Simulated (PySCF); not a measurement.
Computed, not measured: delta-SCF UKS SCAN, pcX-2 on the ionised atom, pcseg-1 elsewhere, spin-free X2C (PySCF). Geometries: GFN2-xTB; isolated species, one conformer each. Kα1 is taken as the energy difference of the 1s-hole and 2p3/2-hole states at the ground state's geometry. Spin–orbit and ligand-field terms were added within each 2p shell after the spin-free SCF.

| site | Si 2p3/2 (eV) |
| --- | --- |
| silicon in `C#CC[SiH2]O` | 107.32 |
| silicon in `O[Si@@H]1C=CC1` | 107.01 |
| silicon in `O=C1CC[SiH2]1` | 106.73 |

**Question.** What are the Si 1s binding energies, and the Kα1 emission energies that follow?

**Answer.** 
| site | bonded to | 1s (eV) | 2p3/2 (eV) | Kα1 = 1s − 2p3/2 (eV) |
| --- | --- | --- | --- | --- |
| silicon in `O=C1CC[SiH2]1` | 2 C and 2 H | 1846.41 | 106.73 | 1739.68 |
| silicon in `O[Si@@H]1C=CC1` | O, 2 C and H | 1846.92 | 107.01 | 1739.91 |
| silicon in `C#CC[SiH2]O` | O, C and 2 H | 1847.18 | 107.32 | 1739.86 |

Ranges: 1s 0.77 eV, 2p3/2 0.59 eV, Kα1 0.23 eV.

Time and hardware: 3 timed runs behind this (inputs of 11 atoms) took 45 to 88 s of wall time each, on one thread of Arm Neoverse N1 or Arm Neoverse V1. The hosts were shared, so the times are rough.
